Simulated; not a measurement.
Saddle point of CH₄FInS, closed shell (CH₄FInS ([CH3][In]([F])[SH]) → CH₃InS ([CH3][In][S]) + HF; bonds formed: F2–H4; bonds broken: In1–F2, S3–H4), PBE0-D4/def2-TZVP structure:

```
8
angstrom
In -0.3094 -0.6130 -0.1510
F 1.4790 -1.2599 0.9949
S -0.4354 -2.8771 -0.0761
H 0.8895 -2.2476 0.6989
C -0.4005 1.4819 -0.3465
H -0.5706 1.9168 0.6383
H -1.2068 1.7660 -1.0207
H 0.5541 1.8330 -0.7378
```

Energies are electronic, without zero-point energy. Barriers and step energies count from the start structure reached by relaxing down the imaginary mode; all methods use the PBE0-D4 structures, on which another method's saddle can fall below an end. Computed with an electronic-structure code (basis: def2-TZVPP, with def2-QZVPP for the basis limit); correlated methods freeze the cores. Filled d shells of the heavier atoms are correlated. Core potentials replace the inner electrons of the atoms past krypton. The def2 sets are not built for correlating such inner shells, so the correlated values are less sure here. B3LYP uses VWN-RPA correlation. Extrapolation: Hartree–Fock as exp(−7.88 √X), correlation as X^−2.97.

```tsv
method	barrier (kcal/mol)	step energy (kcal/mol)
SPW92	11.63	12.70
PBE-D4	?	14.76
BLYP-D4	19.80	15.77
r2SCAN-D4	19.65	17.91
B97M-V	22.95	19.41
PBE0-D4	?	16.98
B3LYP-D4	22.45	17.57
r2SCAN0-D4	22.06	18.69
BHLYP-D4	27.06	20.62
CAM-B3LYP-D4	24.16	20.36
wB97X-V	25.24	21.99
wB97M-V	23.72	19.81
B2PLYP	?	18.12
PBE-QIDH	22.74	18.52
RPA on PBE	23.28	18.87
HF	36.45	26.13
MP2	21.32	16.68
CCSD	26.24	20.17
CCSD(T)	23.63	18.52
```

Fill in the withheld barriers. (Judge from chemistry; the value comes from the calculation.)

By the calculation: PBE-D4 16.94; PBE0-D4 20.66; B2PLYP 22.70 kcal/mol. Each is the energy of the saddle less that of the start structure, by the same method.

For comparison, the barrier by CCSD(T) at an estimated basis limit (MP2 extrapolated from triple and quadruple zeta, plus CCSD(T) − MP2 in triple zeta) is 23.45 kcal/mol.

No T1 diagnostic of these runs exceeds 0.016.

Labels in which every atom is bracketed show which atoms are joined, not bond orders.

For scale, one of the runs: CCSD(T)/def2-TZVPP, 210 basis functions, launched by `dft run in.yaml --threads 4 --pin off --events-out ev --progress --plain --max-ram 9574MiB`. Hardware: 4 CPU threads of an Arm Neoverse V2, shared host. Wall time 86 s; peak host memory 3.2 GiB.
